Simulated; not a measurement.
Born–Oppenheimer molecular dynamics of a periodic cell of 16 atoms, H10CO5 (contents 4 H2O + 1 H2CO, density as packed 0.94 g/cm³ with natural masses). It goes on from the last frame of an earlier run, with new velocities.

Computed with DFT PBE, scalar-relativistic, plane waves, PAW. Settings: accuracy low, cutoff 420 eV, k mesh 1x1x1, fermi-dirac smearing 0.02 eV, no spin polarisation.

| Quantity | Value |
| --- | --- |
| ensemble | NVE (velocity Verlet) |
| time step | 3 fs |
| steps asked | 200 |
| starting velocities drawn for | 1500 K |
| seed | 920697 |

First frame:

```xyz
16
Lattice="5.6567 0.0000 0.0000 0.0000 5.6567 0.0000 0.0000 0.0000 5.6567" Properties=species:S:1:pos:R:3
O 4.723 0.710 2.705
H 5.604 0.475 2.492
H 3.986 0.704 2.178
O 4.519 2.361 4.768
H 4.945 2.428 3.933
H 3.930 3.212 4.680
O 2.849 0.751 0.954
H 2.480 1.754 1.000
H 3.295 0.781 0.135
O 0.490 2.881 2.284
H 0.704 2.579 3.124
H -0.317 2.362 2.157
O 2.136 4.185 4.528
C 2.347 4.738 3.432
H 2.042 5.949 3.458
H 2.985 4.262 2.563
```

Task: What does the run give?

Result: The run was cut off at its time limit.

```yaml
steps_done: 48
time_covered: 144 fs
mean_temperature_over_the_second_half: 254881857 K
spread_of_the_potential_energy_over_the_second_half: 7339.2 meV per atom
mean_potential_energy_of_the_second_half_above_the_start: 5551.6 meV per atom
```

The conserved energy changed by up to 1.1e+08 meV per atom, so the integration failed: the time step of 3 fs is too long for the fastest motions that this run met, and the later frames carry no physical meaning.

Task: What happens to the structure?

Result: Mean squared displacements from the first frame to the last, about the centre of mass: O 21853.36 Å², H 1975432.64 Å², C 2007.56 Å². This is one draw of velocities; another would differ in detail.

Task: How do temperature and energy run in time?

Result: 
```tsv
time (fs)	T (K)	potential energy less start (eV)	conserved less start (meV/atom)
0.0	1500	0.000	0.00
12.0	8074	10.915	1478.80
24.0	3572050	74.570	437344.29
36.0	7300342	29.989	886357.11
48.0	7482237	32.833	908577.04
60.0	8057007	30.835	978103.55
72.0	15956983	127.355	1941465.05
84.0	26098977	103.484	3168992.67
96.0	37552540	26.900	4552163.14
108.0	37716426	26.179	4571978.09
120.0	46539046	35.431	5641692.37
132.0	717093188	421.476	86924408.69
144.0	890199118	86.548	107880668.46
```

The run took 26 min on 1 thread of Arm Neoverse V2 (shared host), peak memory 0.33 GiB.
